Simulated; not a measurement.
Reactions of C$_{2}$H$_{7}$AlTe (`[CH3][Al]([CH3])[TeH]`).

Program: an electronic-structure code. Geometries: PBE0-D4/def2-TZVP. ΔE: electronic, gas phase. CCSD(T)/CBS adds triple-zeta CCSD(T) − MP2 to the extrapolated MP2 energy (def2 sets, frozen cores). This one scheme is used for every species. DFT in def2-TZVPP. Elements past krypton have def2 core potentials. For Te outer-core shells are correlated without core-valence functions, which leaves a few kJ/mol of doubt a bond. Each species was taken in one conformer, which may not be the lowest.

| reaction | CCSD(T)/CBS(def2) (kJ/mol) |
| --- | --- |
| `[CH3][Al]([CH3])[TeH]` + `FC[SiH2][SiH3]` → `[SiH3][SiH2][TeH]` + `[CH3][Al]([CH3])[CH2]F` | 67 |
| `[CH3][Al]([CH3])[TeH]` + `[CH3][AlH][O][SiH3]` → `[CH3][AlH][TeH]` + `C[CH2][AlH][O][SiH3]` | 64 |
| `[CH3][Al]([CH3])[TeH]` + `C#CC` → `C#CC[TeH]` + `[CH3][AlH][CH3]` | ? |
| `[CH3][Al]([CH3])[TeH]` + `[CH3][AlH][C]#N` → `[CH3][Al]([CH3])[C]#N` + `[CH3][AlH][TeH]` | ? |
| `[CH3][Al]([CH3])[TeH]` + `BN` → `B[NH][Al]([CH3])[CH3]` + H₂Te | 48 |
| `[CH3][Al]([CH3])[TeH]` + `BCS` → `[BH2][Al]([CH3])[CH3]` + `SC[TeH]` | 203 |
| `[CH3][Al]([CH3])[TeH]` + `CCCCF` → `CCC[TeH]` + `[CH3][Al]([CH3])[CH2]F` | 164 |
| `[CH3][Al]([CH3])[TeH]` + `N[Si](O)(O)O` → `N[Si](O)(O)[TeH]` + `[CH3][Al]([CH3])[OH]` | 43 |
| `[CH3][Al]([CH3])[TeH]` + `B1CS1` → `[TeH]B1CS1` + `[CH3][AlH][CH3]` | 73 |
| `[CH3][Al]([CH3])[TeH]` + `NB(F)F` → `NB(F)[TeH]` + `[CH3][Al]([CH3])[F]` | ? |

Fill in the missing values. (Best estimate.)

Computed: `[CH3][Al]([CH3])[TeH]` + `C#CC` → `C#CC[TeH]` + `[CH3][AlH][CH3]`: +175.2 kJ/mol; `[CH3][Al]([CH3])[TeH]` + `[CH3][AlH][C]#N` → `[CH3][Al]([CH3])[C]#N` + `[CH3][AlH][TeH]`: -2.5 kJ/mol; `[CH3][Al]([CH3])[TeH]` + `NB(F)F` → `NB(F)[TeH]` + `[CH3][Al]([CH3])[F]`: +34.7 kJ/mol.

Largest T1 diagnostic: 0.016, for `B1CS1`.

Wall-clock times of runs on species here (3 to 14 atoms): PBE0-D4/def2-TZVPP single point (28 runs), 0.25 to 6.5 s each on 2 to 4 threads; PBE0-D4/def2-TZVP relaxation (28 runs), 1.4 s to 2.5 min each on 2 to 4 threads; CCSD(T)/def2-TZVPP single point (28 runs), 0.75 s to 8.8 min each on 2 to 4 threads, plus one NVIDIA H100 GPU for one of the runs; PBE0-D4/def2-TZVP vibrational analysis (25 runs), 1.5 s to 4.7 min each on 2 to 4 threads. They ran on various AMD EPYC and Arm Neoverse processors (where recorded). Some hosts and some GPUs were shared, and the program was a development build.
